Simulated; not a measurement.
All-electron atom: Rn4+ in [Hg] 6p2.

Method: Dirac Kohn-Sham, BP86, spin-unpolarised, spherical densities, finite nucleus; open shells fill j = l - 1/2 first; Fermi nuclear charge, rms radius 5.6915 fm; computed with a radial shooting solver on a logarithmic mesh with Libxc functionals.

Energy parts (hartree):
| part | energy |
|---|---|
| total | -23610.9859 |
| kinetic | 27970.0983 |
| electron-nucleus | -60019.7853 |
| Hartree | 8864.1430 |
| exchange-correlation | -425.4420 |

Orbitals (lengths in bohr, moments of r in powers of bohr; <r^-3> diverges for s and p1/2; r(max) is where P^2 peaks; r(90%) holds 90 % of the orbital's charge):
1s1/2: occ. 2; eigenvalue (hartree) -3616.472; r(max) 0.009126; r(90%) 0.0277; <r^4> 2.787e-07; small-component weight 1.09e-01
2s1/2: occ. 2; eigenvalue (hartree) -659.2431; r(max) 0.05366; r(90%) 0.0985; <r^4> 0.00003908; small-component weight 2.53e-02
2p1/2: occ. 2; eigenvalue (hartree) -634.7277; r(max) 0.03889; r(90%) 0.0857; <r^4> 0.00002274; small-component weight 2.55e-02
2p3/2: occ. 4; eigenvalue (hartree) -533.6159; r(max) 0.04707; r(90%) 0.0982; <r^4> 0.00003890; <r^-3> 27710; small-component weight 2.21e-02
3s1/2: occ. 2; eigenvalue (hartree) -162.8474; r(max) 0.1511; r(90%) 0.240; <r^4> 0.001400; small-component weight 8.60e-03
3p1/2: occ. 2; eigenvalue (hartree) -151.6336; r(max) 0.1403; r(90%) 0.231; <r^4> 0.001201; small-component weight 8.56e-03
3p3/2: occ. 4; eigenvalue (hartree) -128.7666; r(max) 0.1567; r(90%) 0.255; <r^4> 0.001779; <r^-3> 6676; small-component weight 7.57e-03
3d3/2: occ. 4; eigenvalue (hartree) -110.4153; r(max) 0.1212; r(90%) 0.229; <r^4> 0.001149; <r^-3> 1179; small-component weight 7.46e-03
3d5/2: occ. 6; eigenvalue (hartree) -105.6278; r(max) 0.1257; r(90%) 0.236; <r^4> 0.001290; <r^-3> 940.6; small-component weight 7.20e-03
4s1/2: occ. 2; eigenvalue (hartree) -40.01153; r(max) 0.3380; r(90%) 0.511; <r^4> 0.02967; small-component weight 3.03e-03
4p1/2: occ. 2; eigenvalue (hartree) -35.05191; r(max) 0.3347; r(90%) 0.517; <r^4> 0.03080; small-component weight 2.93e-03
4p3/2: occ. 4; eigenvalue (hartree) -29.30394; r(max) 0.3674; r(90%) 0.566; <r^4> 0.04450; <r^-3> 1690; small-component weight 2.55e-03
4d3/2: occ. 4; eigenvalue (hartree) -21.24204; r(max) 0.3569; r(90%) 0.583; <r^4> 0.04925; <r^-3> 274.7; small-component weight 2.34e-03
4d5/2: occ. 6; eigenvalue (hartree) -20.17106; r(max) 0.3666; r(90%) 0.599; <r^4> 0.05476; <r^-3> 213.8; small-component weight 2.25e-03
4f5/2: occ. 6; eigenvalue (hartree) -9.65090; r(max) 0.3186; r(90%) 0.635; <r^4> 0.06999; <r^-3> 49.68; small-component weight 1.90e-03
4f7/2: occ. 8; eigenvalue (hartree) -9.39200; r(max) 0.3230; r(90%) 0.643; <r^4> 0.07393; <r^-3> 46.86; small-component weight 1.86e-03
5s1/2: occ. 2; eigenvalue (hartree) -8.93853; r(max) 0.7206; r(90%) 1.09; <r^4> 0.6221; small-component weight 8.84e-04
5p1/2: occ. 2; eigenvalue (hartree) -7.13764; r(max) 0.7486; r(90%) 1.16; <r^4> 0.7919; small-component weight 7.95e-04
5p3/2: occ. 4; eigenvalue (hartree) -5.93269; r(max) 0.8223; r(90%) 1.28; <r^4> 1.174; <r^-3> 351.1; small-component weight 6.71e-04
5d3/2: occ. 4; eigenvalue (hartree) -3.33987; r(max) 0.9193; r(90%) 1.55; <r^4> 2.462; <r^-3> 43.13; small-component weight 4.88e-04
5d5/2: occ. 6; eigenvalue (hartree) -3.17504; r(max) 0.9459; r(90%) 1.59; <r^4> 2.787; <r^-3> 33.01; small-component weight 4.61e-04
6s1/2: occ. 2; eigenvalue (hartree) -2.24843; r(max) 1.608; r(90%) 2.48; <r^4> 16.42; small-component weight 1.96e-04
6p1/2: occ. 2; eigenvalue (hartree) -1.76769; r(max) 1.779; r(90%) 2.79; <r^4> 26.07; small-component weight 1.57e-04
6p3/2: occ. 0; eigenvalue (hartree) -1.57450; r(max) 1.961; r(90%) 3.04; <r^4> 37.22; <r^-3> 56.75; small-component weight 1.33e-04

The highest occupied level is 6p1/2 at -48.101 eV. The electron density at the nucleus is 3.762e+06 e/bohr^3. Summed over all electrons, <r^2> = 41.20 bohr^2, which gives a Langevin (diamagnetic) susceptibility term of -32.6 x 10^-6 cm^3/mol. The density falls to 0.001 e/bohr^3 at r = 3.44 bohr. For comparison, the ionisation energy in NIST's Atomic Spectra Database is 53 eV (theoretical). In exact Kohn-Sham theory the highest level is minus the ionisation energy, but local and semilocal functionals leave it too shallow, through self-interaction and a potential that decays too fast; potentials with the right tail come closer.

Beside tabulated values, note that spin-unpolarised runs miss the spin-polarisation part of the exchange energy of open shells.

Time and hardware: the run behind this took 0.2 s of wall time on one thread (processor not recorded).
